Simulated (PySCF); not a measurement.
Dipole moment and polarisability of `CC(/C=C/F)=C\CCl`

Species: C6H8ClF.
Cartesian coordinates in Å at the GFN2-xTB level; atoms count from 1:
```
atom  x, y, z in Å
C1    -0.0464   -1.2932    0.4785
C2     0.1088    0.1398    0.0710
C3     1.3127    0.8340    0.4914
C4     2.2890    0.3007    1.2161
F5     3.3680    1.0222    1.5593
C6    -0.7971    0.8093   -0.6574
C7    -2.0785    0.2648   -1.1725
Cl8   -1.7815   -0.7679   -2.6300
H9     0.8110   -1.8675    0.1328
H10   -0.9407   -1.7344    0.0533
H11   -0.0948   -1.3738    1.5635
H12    1.4122    1.8661    0.1851
H13    2.3476   -0.7063    1.5993
H14   -0.5832    1.8296   -0.9439
H15   -2.5908   -0.3738   -0.4545
H16   -2.7438    1.0594   -1.5034
```

Level: CAM-B3LYP/def2-SVPD (PySCF), static field, nuclei fixed, core orbitals frozen in the response. The polarisability tensor in these axes (au):

```
x   109.92  -0.58  33.20
y    -0.58  79.29  -1.02
z    33.20  -1.02  93.42
```

**Question.** What are the eigenvalues, a third of the trace, and Δα (Δα² = ½Σ(αi − αj)² over the three pairs)?

**Answer.** Principal values 67.44, 79.29 and 135.90 au; mean 94.21 au = 13.96 Å³ = 15.53 × 10⁻⁴⁰ C²·m²/J; Δα = 63.37 au (67 % of the mean).

**Question.** What is the dipole moment, and where does it point?

**Answer.** (-1.13, -0.02, 1.47) D, 1.85 D in size, pointing from the negative to the positive side. Measured along this direction, the outermost atoms are Cl8 at the negative end and H11 and H15 at the positive end.

**Question.** In a dilute gas of rigid molecules at 500 K, how does the orientational term μ²/3kT compare with the electronic polarisability?

**Answer.** In Gaussian units μ²/3kT = 16.56 Å³ against 13.96 Å³, a ratio of 1.19; the Debye molar polarisation (4π/3)N_A(α + μ²/3kT) is 77.0 cm³/mol, leaving out the vibrational part.

**Question.** Sum over states: ᾱ = Σ f/ω², ω in Eh. What share falls to these 8 lowest TDDFT singlets (eV, f)? 5.35, 0.6772; 6.41, 0.0060; 6.45, 0.0222; 6.53, 0.0038; 6.82, 0.0129; 7.07, 0.0383; 7.18, 0.0023; 7.36, 0.0133.

**Answer.** They add up to 19.07 au, 20.2 % of the 94.21 au; the largest single term is 17.51 au, from the state at 5.35 eV. Terms in order: 17.51, 0.11, 0.39, 0.07, 0.20, 0.57, 0.03, 0.18 au. Higher excitations give the rest. The strengths listed sum to 0.776.

**Question.** What depolarisation ratio follows for Rayleigh scattering of linearly polarised light, taking the static tensor?

**Answer.** ρ = 3Δα²/(45ᾱ² + 4Δα²) = 12047.3/(399404 + 16063.1) = 0.029.

**Question.** Give the principal axes and the span of the nuclei along them.

**Answer.** Largest value along (0.79, -0.02, 0.62), where the nuclei span 6.70 Å; middle along (0.04, 1.00, -0.02), 3.75 Å; least along (-0.62, 0.04, 0.79), 2.24 Å. The response follows the extents in order.

**Question.** What would n − 1 = 2πNα be for an ideal gas of these molecules at 400 K and 1 atm, electronic part alone?

**Answer.** N = p/kT = 1.8347 × 10¹⁹ cm⁻³, so n − 1 = 2π × N × 13.96 × 10⁻²⁴ cm³ = 1609 × 10⁻⁶ at long wavelengths, for an ideal gas.

Isolated species at its GFN2-xTB geometry (one conformer only).

Timing: the TDDFT CAM-B3LYP/def2-SVPD run behind this (16 atoms in its input) took 2 min of wall time on one thread of Intel Xeon at 2.7 GHz, with a peak memory of 1.1 GiB. The host was shared with other jobs.
